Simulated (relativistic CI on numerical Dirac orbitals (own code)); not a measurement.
Electric-dipole lines of Ac LXXVI

Computed by Dirac-Coulomb-Breit CI, separate exchange-only KLI orbitals for each configuration, model QED (radiative potential, 1s self-energy scaled to tabulated hydrogen-like ionisation energies), unscaled Slater integrals (own radial code, finite nucleus).

Configuration list (outside the closed core [Ne]): 3s2 3p2, 3s2 3p 3d, 3s 3p3, 3s2 3d2, 3p4, 3s 3p2 3d, 3p2 3d2, 3s 3p 3d2, 3p3 3d, 3s2 3d 4s, 3s2 3d 4p, 3s2 3p 4s, 3s 3p 3d 4s, 3p3 4s, 3s2 3p 4p, 3s 3p 3d 4p. Levels of other configurations are missing.

```
λ vac (nm)                 Lower                  Upper   A (s⁻¹)  log gf  S velocity/length
    1.0022   3s2 3p 3d 3F°_2 [6]      3s2 3d2 3F_2 [46]  1.11e+13   -0.08               0.98
    1.0214   3s2 3p 3d 3P°_2 [8]      3s2 3d2 3P_1 [73]  2.13e+13    0.00               0.94
    1.0239      3s2 3p2 3P_0 [1]    3s2 3p 3d 3D°_1 [7]  2.54e+13    0.08               1.02
    1.0251   3s 3p2 3d 3D_2 [13]  3s 3p 3d2 3D°_1 [101]  2.25e+13    0.03               0.90
    1.0253      3s2 3p2 3P_1 [2]   3s2 3p 3d 3D°_2 [25]  7.36e+12   -0.24               1.03
    1.0264   3s2 3p 3d 3P°_2 [8]      3s2 3d2 3P_2 [72]  1.68e+13    0.12               0.99
    1.0265      3s2 3p2 3P_1 [2]   3s2 3p 3d 3P°_1 [23]  2.08e+13   -0.01               1.01
    1.0269   3s2 3p 3d 3D°_1 [7]      3s2 3d2 3P_0 [48]  4.16e+13   -0.18               0.93
    1.0272   3s 3p2 3d 3D_2 [11]   3s 3p 3d2 3D°_2 [77]  2.23e+13    0.25               0.95
    1.0300   3s2 3p 3d 3F°_3 [9]      3s2 3d2 1G_4 [71]  1.72e+13    0.39               1.06
    1.0314      3s 3p3 3D°_1 [5]    3s 3p2 3d 3D_1 [44]  2.40e+13    0.06               1.01
    1.0328   3s 3p2 3d 3D_3 [12]   3s 3p 3d2 3F°_4 [97]  1.77e+13    0.41               1.02
    1.0344   3s 3p2 3d 3G_4 [33]  3s 3p 3d2 3F°_4 [158]  1.35e+13    0.29               0.98
    1.0350      3s2 3p2 1D_2 [3]   3s2 3p 3d 3D°_2 [25]  2.04e+13    0.21               1.01
    1.0350      3s 3p3 3P°_2 [4]    3s 3p2 3d 3D_2 [42]  1.67e+13    0.13               1.02
    1.0355   3s 3p2 3d 3D_2 [13]  3s 3p 3d2 3G°_3 [100]  1.41e+13    0.20               1.02
    1.0372   3s 3p2 3d 3D_2 [13]   3s 3p 3d2 3F°_2 [99]  1.57e+13    0.10               0.96
    1.0378   3s2 3p 3d 3P°_2 [8]      3s2 3d2 3F_3 [70]  7.50e+12   -0.07               1.04
    1.0380   3s 3p2 3d 3D_3 [12]   3s 3p 3d2 3P°_2 [96]  1.05e+13   -0.07               0.90
    1.0401   3s2 3p 3d 3F°_3 [9]      3s2 3d2 3F_3 [70]  1.40e+13    0.20               1.00
    1.0404   3s 3p2 3d 3D_3 [12]   3s 3p 3d2 5D°_3 [95]  1.57e+13    0.25               0.97
    1.0408      3s 3p3 3P°_2 [4]    3s 3p2 3d 3P_1 [39]  1.06e+13   -0.29               1.01
    1.0461      3s2 3p2 1D_2 [3]   3s2 3p 3d 3F°_3 [22]  1.12e+13    0.11               1.03
    1.0462      3s 3p3 3P°_2 [4]    3s 3p2 3d 3D_3 [38]  1.00e+13    0.06               1.04
    1.0476   3s2 3p 3d 3F°_2 [6]    3s 3p2 3d 3F_2 [43]  7.47e+12   -0.21               1.01
    1.0558   3s2 3p 3d 3D°_1 [7]      3s2 3d2 3F_2 [46]  2.62e+13    0.34               1.04
    1.0615     3s2 3p2 3P_2 [14]     3s 3p3 1P°_1 [104]  1.93e+13   -0.01               0.99
    1.0714  3s2 3p 3d 3F°_4 [28]   3s 3p2 3d 3F_4 [142]  1.56e+13    0.38               1.01
    1.0719   3s2 3p 3d 3F°_3 [9]    3s 3p2 3d 3D_2 [65]  1.11e+13   -0.02               0.94
    1.0727   3s 3p2 3d 3D_2 [11]   3s 3p 3d2 5G°_3 [69]  1.08e+13    0.12               1.04
    1.0748  3s2 3p 3d 3F°_4 [28]   3s 3p2 3d 3D_3 [139]  1.38e+13    0.22               0.93
    1.0759  3s2 3p 3d 3D°_2 [25]   3s 3p2 3d 3F_2 [131]  2.22e+13    0.29               1.00
    1.0777   3s2 3p 3d 3F°_2 [6]    3s 3p2 3d 3D_1 [41]  1.38e+13   -0.14               0.95
    1.0783      3s2 3p2 1D_2 [3]      3s 3p3 3P°_1 [21]  1.34e+13   -0.16               0.99
    1.0790   3s2 3p 3d 3F°_2 [6]    3s 3p2 3d 3G_3 [40]  1.20e+13    0.17               1.06
    1.0811  3s2 3p 3d 3F°_3 [22]   3s 3p2 3d 3F_3 [127]  1.74e+13    0.33               1.01
    1.0932  3s2 3p 3d 3D°_2 [25]   3s 3p2 3d 3F_3 [127]  1.13e+13    0.15               1.08
    1.0974      3s2 3p2 1D_2 [3]      3s 3p3 1D°_2 [19]  5.52e+12   -0.30               1.00
    1.1001     3s2 3d2 3F_2 [46]  3s 3p 3d2 3G°_3 [164]  2.77e+13    0.55               1.06
    1.1037   3s2 3p 3d 3F°_3 [9]    3s 3p2 3d 3F_4 [57]  4.76e+12   -0.11               1.05
    1.1046     3s2 3p2 3P_2 [14]     3s 3p3 3P°_2 [103]  1.13e+13    0.01               1.01
    1.1049   3s2 3p 3d 3P°_2 [8]    3s 3p2 3d 3D_3 [56]  7.69e+12   -0.01               1.04
    1.1062   3s2 3p 3d 3D°_1 [7]    3s 3p2 3d 3F_2 [43]  7.47e+12   -0.16               1.05
    2.4588     3s2 3p2 3P_2 [14]   3s2 3p 3d 3D°_3 [34]  1.45e+12   -0.04               1.07
    2.5534      3s2 3p2 1D_2 [3]    3s2 3p 3d 3F°_3 [9]  6.31e+11   -0.36               1.06
```

Terms are leading LS components. Brackets give the number of a level in order of energy, since labels repeat. The list gives strong lines, with weight on those to low levels, among the lowest 200 of 552 levels, so that lines to higher ones, which can be the strongest, are missing. Levels whose partners in the same complex of configurations lie outside the list can be far off, and so can their lines. Rates are taken at the computed energies, electric ones in the length gauge. A velocity-to-length ratio far from 1 marks an uncertain rate.

At this charge energies of transitions that change n are usually good to better than 1 %, and those within a shell (Δn = 0) to a few per cent.

Q: From the table, what is the radiative lifetime of 3s2 3d2 3F_2?

A: The listed rates from this level add up to about 3.74e+13 s⁻¹, 100 % of its decay; with all channels τ = 2.66e-14 s.

LS names give the leading component of a level, which can be under half, so a name can repeat, a term be missing and a line seem to break the LS rules.

Time and hardware: the calculation behind this took 0.49 s (wall time) on one thread (processor not recorded).
